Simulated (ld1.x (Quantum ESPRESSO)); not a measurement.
## PBE RRKJ dataset for palladium, fully relativistic all-electron reference.

Input for ld1.x (Quantum ESPRESSO) 7.5:

```
&input
   title='Pd', zed=46., rel=2, dft='PBE', iswitch=3,
   config='[Kr] 4d9 5s0 5p0', rel_dist='average',
   nld=5, rlderiv=1.65, eminld=-9.0, emaxld=5.0, deld=0.04
 /
 &inputp
   pseudotype=2, tm=.false., rho0=0.02, lloc=2,
   nlcc=.false.,
   file_pseudopw='Pd.UPF', file_wfcaegen='ae.wfc', file_wfcncgen='nc.wfc', file_beta='beta', file_chi='chi'
 /
3
4S  1  0   2.00   0.00  1.20  1.20  0.0
4P  2  1   6.00   0.00  1.50  1.50  0.0
4D  3  2   9.00   0.00  1.25  1.25  0.0
 &test
   configts(1)='4s2 4p6 4d9 5s0 5p0'
 /
```

Command:

```bash
ld1.x < Pd.in > Pd.out
```

The program printed (shortened: banner, matrices, multipoles, cross overlaps and the repeated all-electron block are left out):

```
Program LD1 v.7.5
     --------------------------- All-electron run ----------------------------

     Pd
     dirac relativistic calculation

     atomic number is 46.00
     dft =PBE   lsd =0 sic =0 latt =0  beta=0.20 tr2=1.0E-14
     Exchange-correlation= PBE
                           (   1   4   3   4   0   0   0)
     mesh =1235 r(mesh) =  99.12271 a.u. xmin = -7.00 dx = 0.01250
     1 Ry =  13.60569312 eV, c = 137.03599908

     n l j   nl                  e(Ry)          e(Ha)          e(eV)
     Spin orbit split results
     1 0 0.5 1S 1( 2.00)     -1776.0253      -888.0127    -24164.0553
     2 0 0.5 2S 1( 2.00)      -259.9489      -129.9744     -3536.7849
     2 1 0.5 2P 1( 2.00)      -241.1712      -120.5856     -3281.3011
     2 1 1.5 2P 1( 4.00)      -229.4554      -114.7277     -3121.8992
     3 0 0.5 3S 1( 2.00)       -47.5523       -23.7761      -646.9819
     3 1 0.5 3P 1( 2.00)       -40.1425       -20.0712      -546.1659
     3 1 1.5 3P 1( 4.00)       -38.1005       -19.0502      -518.3833
     4 0 0.5 4S 1( 2.00)        -7.1020        -3.5510       -96.6277
     4 1 0.5 4P 1( 2.00)        -4.8143        -2.4072       -65.5024
     4 1 1.5 4P 1( 4.00)        -4.4871        -2.2435       -61.0495
     3 2 1.5 3D 1( 4.00)       -24.9848       -12.4924      -339.9357
     3 2 2.5 3D 1( 6.00)       -24.5777       -12.2888      -334.3966
     4 2 1.5 4D 1( 3.60)        -1.0954        -0.5477       -14.9034
     4 2 2.5 4D 1( 5.40)        -1.0601        -0.5301       -14.4239
     5 0 0.5 5S 1( 0.00)        -0.8116        -0.4058       -11.0417
     5 1 0.5 5P 1( 0.00)        -0.4718        -0.2359        -6.4198
     5 1 1.5 5P 1( 0.00)        -0.4539        -0.2270        -6.1760
     Averaged results
     1 0     1S 1( 2.00)     -1776.0253      -888.0127    -24164.0553
     2 0     2S 1( 2.00)      -259.9489      -129.9744     -3536.7849
     2 1     2P 1( 6.00)      -233.3606      -116.6803     -3175.0332
     3 0     3S 1( 2.00)       -47.5523       -23.7761      -646.9819
     3 1     3P 1( 6.00)       -38.7811       -19.3906      -527.6441
     4 0     4S 1( 2.00)        -7.1020        -3.5510       -96.6277
     4 1     4P 1( 6.00)        -4.5962        -2.2981       -62.5338
     3 2     3D 1(10.00)       -24.7405       -12.3703      -336.6122
     4 2     4D 1( 9.00)        -1.0742        -0.5371       -14.6157
     5 0     5S 1( 0.00)        -0.8116        -0.4058       -11.0417
     5 1     5P 1( 0.00)        -0.4599        -0.2300        -6.2573

     final scf error:  6.7E-15 reached in  24 iterations

     Etot =  -10093.217759 Ry,   -5046.608879 Ha, -137325.223448 eV

     Ekin =   10542.636039 Ry,    5271.318020 Ha,  143439.870658 eV
     Encl =  -24430.049279 Ry,  -12215.024639 Ha, -332387.753463 eV
     Eh   =    4082.001736 Ry,    2041.000868 Ha,   55538.462941 eV
     Exc  =    -287.806255 Ry,    -143.903127 Ha,   -3915.803584 eV

     normalization and overlap integrals

     s(1S/1S) =  1.000000  <r> =   0.0319  <r2> =    0.0014  r(max) =   0.0207
     s(2S/2S) =  1.000000  <r> =   0.1380  <r2> =    0.0225  r(max) =   0.1175
     s(2P/2P) =  1.000000  <r> =   0.1171  <r2> =    0.0169  r(max) =   0.0904
     s(2P/2P) =  1.000000  <r> =   0.1221  <r2> =    0.0182  r(max) =   0.0950
     s(3S/3S) =  1.000000  <r> =   0.3790  <r2> =    0.1645  r(max) =   0.3401
     s(3P/3P) =  1.000000  <r> =   0.3712  <r2> =    0.1603  r(max) =   0.3275
     s(3P/3P) =  1.000000  <r> =   0.3820  <r2> =    0.1696  r(max) =   0.3401
     s(4S/4S) =  1.000000  <r> =   0.9455  <r2> =    1.0139  r(max) =   0.8469
     s(4P/4P) =  1.000000  <r> =   1.0192  <r2> =    1.1917  r(max) =   0.8903
     s(4P/4P) =  1.000000  <r> =   1.0506  <r2> =    1.2668  r(max) =   0.9129
     s(3D/3D) =  1.000000  <r> =   0.3556  <r2> =    0.1510  r(max) =   0.2819
     s(3D/3D) =  1.000000  <r> =   0.3591  <r2> =    0.1538  r(max) =   0.2819
     s(4D/4D) =  1.000000  <r> =   1.4483  <r2> =    2.5696  r(max) =   1.0875
     s(4D/4D) =  1.000000  <r> =   1.4703  <r2> =    2.6521  r(max) =   1.0875
     s(5S/5S) =  1.000000  <r> =   2.8979  <r2> =    9.5640  r(max) =   2.4507
     s(5P/5P) =  1.000000  <r> =   3.7051  <r2> =   15.7426  r(max) =   3.0690
     s(5P/5P) =  1.000000  <r> =   3.8146  <r2> =   16.6651  r(max) =   3.1863

     ------------------------ End of All-electron run ------------------------

     --------------------- Generating NC pseudopotential ---------------------

      Generating local pot.: lloc=2, j= 1.50, matching radius rcloc =   1.2500

      Generating local pot.: lloc=2, j= 2.50, matching radius rcloc =   1.2500

     Fully relativistic calculation: |psi|^2

     Wfc 4S LC norm =  0.99959222 SC norm =  0.00040656 missing  0.00000122

     Wfc 4P LC norm =  0.99964818 SC norm =  0.00035109 missing  0.00000073

     Wfc 4P LC norm =  0.99966592 SC norm =  0.00033061 missing  0.00000347

      Wfc   4S  rcut= 1.187  Estimated cut-off energy=       36.28 Ry
      Using 4 Bessel functions for this wfc, rho(0) = 0.020
      This function has    0 nodes for 0 < r <    1.187

      Wfc   4P  rcut= 1.486  Estimated cut-off energy=       82.77 Ry
      This function has    0 nodes for 0 < r <    1.486

      Wfc   4P  rcut= 1.486  Estimated cut-off energy=       82.52 Ry
      This function has    0 nodes for 0 < r <    1.486

     ------------------- End of pseudopotential generation -------------------

     Computing logarithmic derivative in   1.65306
     Computing logarithmic derivative in   1.65306
     Computing the partial wave expansion
     R is outside the sphere for l=    0 j= 0.50
     R is outside the sphere for l=    1 j= 0.50
     R is outside the sphere for l=    1 j= 1.50
       no projector for channel:   2
       no projector for channel:   2

     ---------------------- Testing the pseudopotential ----------------------

     Pd
     dirac relativistic calculation

     atomic number is 46.00   valence charge is 18.00
     dft =PBE   lsd =0 sic =0 latt =0  beta=0.20 tr2=1.0E-14
     mesh =1235 r(mesh) =  99.12271 xmin = -7.00 dx = 0.01250

     n l  j  nl             e AE (Ry)       e PS (Ry)    De AE-PS (Ry)
     1 0 0.5 4S   1( 2.00)       -7.10200       -7.10201        0.00001
     2 1 0.5 4P   1( 2.00)       -4.81434       -4.81433       -0.00000
     2 1 1.5 4P   1( 4.00)       -4.48706       -4.48706        0.00000
     3 2 1.5 4D   1( 3.60)       -1.09538       -1.07405       -0.02134  !
     3 2 2.5 4D   1( 5.40)       -1.06014       -1.07405        0.01391  !
     2 0 0.5 5S   1( 0.00)       -0.81155       -0.81196        0.00041
     3 1 0.5 5P   1( 0.00)       -0.47185       -0.47420        0.00235
     3 1 1.5 5P   1( 0.00)       -0.45393       -0.45626        0.00233

     eps = 5.9E-15  iter = 24

     Etot =  -10093.217759 Ry,   -5046.608879 Ha, -137325.223448 eV
     Etotps =  -254.691495 Ry,    -127.345747 Ha,   -3465.254317 eV

     Ekin =      92.924036 Ry,      46.462018 Ha,    1264.295911 eV
     Encl =    -546.706849 Ry,    -273.353424 Ha,   -7438.325609 eV
     Ehrt =     210.706796 Ry,     105.353398 Ha,    2866.812002 eV
     Ecxc =     -24.711046 Ry,     -12.355523 Ha,    -336.210904 eV
     Epseu=      13.095568 Ry,       6.547784 Ha,     178.174282 eV

     ---------------------- End of pseudopotential test ----------------------
```

Generation and configuration tests took about 4.4 s on one core of a shared server CPU.
